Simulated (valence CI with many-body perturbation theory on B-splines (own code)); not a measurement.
**Level structure of Ts¹⁰²⁺**

Computed by relativistic CI+MBPT: five valence electrons over a frozen Dirac-Fock core [Ne], a basis of 9 s, 9 p, 8 d, 6 f, 3 g, 1 h functions for each j, with the one-electron correlation potential Σ1, the two-electron term Σ2, the three-electron term Σ3, Breit, model QED; selected CI, second order for the rest, scaled by the run's own slope (own B-spline code, finite nucleus).

The last digits are not significant, and no measured levels were compared; by estimate large intervals hold to a few tenths of a per cent, small ones and those within an open d or f shell to about a per cent. Among the levels kept, up to 1600 cm⁻¹ of a level comes from second order outside the variational space, and about a tenth of that is noise between levels of different J, which matters for small intervals. The start configuration was taken from a lighter ion of the sequence.

Levels 1 to 37 of 37, with energies above the lowest level, (3s^2 3p1/2^2 3p3/2) J=3/2. "Leading %" is the weight of the configuration and term that name the level; weights of strongly mixed levels are sums over their largest components and can fall short, so below about 35 % the name and the second component can differ from the true leading terms, or belong to a minority configuration. In the jj column 3d3/2^4 stands for four electrons in 3d with j = 3/2. Lifetimes count E1, E2, E3, M1 and M2 decay at the calculated energies, and are blank where another channel may lead or the interval is too uncertain; long ones can be off by a factor of two.

```tsv
No.	Configuration	Term	J	E (× 10³ cm⁻¹)	Leading %	Second component	Lifetime	Leading jj
1	3s²3p³	²P°	3/2	0.00	50	28 % 3s²3p³ ²D°		3s^2 3p1/2^2 3p3/2 (100 %)
2	3s²3p²3d	²D	3/2	3388.6	44	32 % 3s²3p²3d ⁴F	27.2 ps	3s^2 3p1/2^2 3d3/2 (100 %)
3	3s²3p²3d	²D	5/2	8938.9	37	18 % 3s²3p²3d ⁴D	218 fs	3s^2 3p1/2^2 3d5/2 (100 %)
4	3s²3p³	⁴S°	3/2	30961	55	44 % 3s²3p³ ²D°	2.27 ps	3s^2 3p1/2 3p3/2^2 (100 %)
5	3s²3p³	²D°	5/2	31089	100		3.22 ps	3s^2 3p1/2 3p3/2^2 (100 %)
6	3s²3p³	²P°	1/2	31333	100		3.35 ps	3s^2 3p1/2 3p3/2^2 (100 %)
7	3s3p⁴	⁴P	5/2	33712	64	31 % 3s3p⁴ ²D	27.0 fs	3s 3p1/2^2 3p3/2^2 (95 %)
8	3s3p⁴	²P	3/2	34071	31	19 % 3s3p⁴ ²D	13.9 fs	3s 3p1/2^2 3p3/2^2 (57 %)
9	3s3p⁴	²S	1/2	34155	52	18 % 3s3p⁴ ⁴P	15.6 fs	3s 3p1/2^2 3p3/2^2 (79 %)
10	3s²3p²3d	⁴F	5/2	34246	46	42 % 3s²3p²3d ²F	3.52 ps	3s^2 3p1/2 3p3/2 3d3/2 (98 %)
11	3s²3p²3d	⁴F	3/2	34327	28	26 % 3s²3p²3d ⁴D	30.8 fs	3s^2 3p1/2 3p3/2 3d3/2 (86 %)
12	3s²3p²3d	⁴D	1/2	34327	75	14 % 3s²3p²3d ²P	1.16 ps	3s^2 3p1/2 3p3/2 3d3/2 (95 %)
13	3s²3p²3d	²G	7/2	34395	59	25 % 3s²3p²3d ²F	15.9 ps	3s^2 3p1/2 3p3/2 3d3/2 (100 %)
14	3s²3p²3d	²D	5/2	34935	38	24 % 3s²3p²3d ²F	3.08 fs	3s^2 3p1/2 3p3/2 3d3/2 (96 %)
15	3s²3p²3d	²P	1/2	35137	33	27 % 3s²3p²3d ⁴P	2.13 fs	3s^2 3p1/2 3p3/2 3d3/2 (84 %)
16	3s²3p²3d	²D	3/2	35181	26	19 % 3s²3p²3d ⁴P	1.44 fs	3s^2 3p1/2 3p3/2 3d3/2 (71 %)
17	3s3p³3d	⁴D°	5/2	37036	29	15 % 3s3p³3d ⁶D°	895 fs	3s 3p1/2^2 3p3/2 3d3/2 (98 %)
18	3s3p³3d	⁴D°	3/2	37057	30	17 % 3s3p³3d ⁶D°	123 fs	3s 3p1/2^2 3p3/2 3d3/2 (98 %)
19	3s3p³3d	⁴P°	1/2	37110	47	22 % 3s3p³3d ⁶D°	809 fs	3s 3p1/2^2 3p3/2 3d3/2 (99 %)
20	3s3p³3d	²F°	7/2	37199	29	21 % 3s3p³3d ⁴F°	1.84 ps	3s 3p1/2^2 3p3/2 3d3/2 (99 %)
21	3s3p³3d	²D°	3/2	37436	21	12 % 3s3p³3d ⁴D°	16.7 fs	3s 3p1/2^2 3p3/2 3d3/2 (84 %)
22	3s²3p3d²	⁴G°	5/2	37499	21	17 % 3s3p³3d ²F°	14.0 fs	3s 3p1/2^2 3p3/2 3d3/2 (58 %)
23	3s3p³3d	⁴D°	1/2	37623	38	27 % 3s3p³3d ²P°	7.77 fs	3s 3p1/2^2 3p3/2 3d3/2 (84 %)
24	3s²3p3d²	⁴G°	5/2	37896	28	21 % 3s²3p3d² ²F°	3.12 fs	3s^2 3p1/2 3d3/2^2 (57 %)
25	3s²3p3d²	²P°	1/2	38557	43	30 % 3s²3p3d² ⁴D°	2.31 fs	3s^2 3p1/2 3d3/2^2 (84 %)
26	3s²3p3d²	²D°	3/2	38667	36	26 % 3s²3p3d² ⁴F°	1.42 fs	3s^2 3p1/2 3d3/2^2 (82 %)
27	3s²3p²3d	⁴D	7/2	39617	49	36 % 3s²3p²3d ⁴F	3.83 ps	3s^2 3p1/2 3p3/2 3d5/2 (100 %)
28	3s²3p²3d	²G	9/2	39767	66	34 % 3s²3p²3d ⁴F	20.0 ps	3s^2 3p1/2 3p3/2 3d5/2 (100 %)
29	3s²3p²3d	²P	3/2	39820	49	22 % 3s²3p²3d ⁴P	266 fs	3s^2 3p1/2 3p3/2 3d5/2 (100 %)
30	3s²3p²3d	²F	5/2	39871	41	25 % 3s²3p²3d ²D	296 fs	3s^2 3p1/2 3p3/2 3d5/2 (100 %)
31	3s²3p²3d	⁴P	5/2	40067	43	36 % 3s²3p²3d ²D	116 fs	3s^2 3p1/2 3p3/2 3d5/2 (99 %)
32	3s²3p²3d	²F	7/2	40134	70	18 % 3s²3p²3d ⁴F	130 fs	3s^2 3p1/2 3p3/2 3d5/2 (100 %)
33	3s²3p²3d	²D	3/2	40276	59	23 % 3s²3p²3d ²P	184 fs	3s^2 3p1/2 3p3/2 3d5/2 (100 %)
34	3s²3p²3d	²P	1/2	40295	54	39 % 3s²3p²3d ²S	157 fs	3s^2 3p1/2 3p3/2 3d5/2 (99 %)
35	3s3p²3d²	⁴F	3/2	40517	43	21 % 3s3p²3d² ⁶G	3.99 ps	3s 3p1/2^2 3d3/2^2 (100 %)
36	3s3p²3d²	⁴F	5/2	40675	21	11 % 3s3p²3d² ²F	1.45 ps	3s 3p1/2^2 3d3/2^2 (100 %)
37	3s3p²3d²	⁴P	1/2	41009	41	18 % 3s3p²3d² ²P	2.66 ps	3s 3p1/2^2 3d3/2^2 (100 %)
```

The ionisation energy to 3s²3p² ³P0 of the next ion comes out as 17837 eV. All 37 levels together are meant to be complete up to 41669 × 10³ cm⁻¹.

Time and hardware: the calculation behind this took 33 s of wall time on one thread of Arm Neoverse V1. The host was shared with other jobs, which can slow a run.
